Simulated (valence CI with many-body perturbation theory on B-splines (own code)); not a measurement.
Ladder of approximations for Ac²⁵⁺

Computed by configuration interaction combined with many-body perturbation theory (CI+MBPT): four valence electrons over a frozen Dirac-Fock core [Kr] 4d10 4f14, a basis of 11 s, 11 p, 9 d, 7 f, 5 g, 2 h, 1 i functions for each j, with the one-electron correlation potential Σ1, the two-electron term Σ2, the three-electron term Σ3, Breit, model QED; selected CI, second order for the rest (own B-spline code, finite nucleus).

No measured spectrum was set against this ion. As an estimate, levels hold to about 250 cm⁻¹ or 0.2 % of their energy and the worst to 1 %, as in measured heavy ions of charge 2 to 7. The list stops below the first excitations out of the core.

Each rung adds one term. CI alone is the Dirac-Coulomb CI over the frozen core; QED comes last and gives the full result, which names the levels. Energies are above (5s^2 5p1/2^2) J=0 on the same rung, in cm⁻¹.

Levels are named by their leading jj configuration (3d3/2^4 stands for four electrons in 3d with j = 3/2), which in mixed levels can hold well under half, so a name can repeat and another be missing.

```tsv
Level	CI alone	+ Σ1	+ Σ2	+ Σ3	+ Breit	Full
(5s^2 5p1/2 5p3/2) J=1	414863	419851	423069	423227	418447	418742
(5s^2 5p1/2 5p3/2) J=2	435124	440142	442715	442802	437969	438261
(5s^2 5p3/2^2) J=2	865768	875789	881231	881397	871847	872414
(5s 5p1/2^2 5p3/2) J=2	893544	899201	905305	905482	903842	899400
(5s^2 5p3/2^2) J=0	909820	919891	923819	923870	914396	914958
(5s 5p1/2^2 5p3/2) J=1	964389	970212	969595	969652	967961	963602
```

(1) How does the ionisation energy move along the ladder, and which term matters most?

Results:

(1) CI alone 765.49, + Σ1 768.33, + Σ2 769.09, + Σ3 769.02, + Breit 767.87, + QED 767.84 eV. The largest step is Σ1, 2.84 eV. NIST lists 780 ± 40 eV (theoretical).

Timing: the run behind this took 96 s of wall time on one thread of Intel Xeon Platinum 8581C (Emerald Rapids). The host was shared with other jobs, which can slow a run.
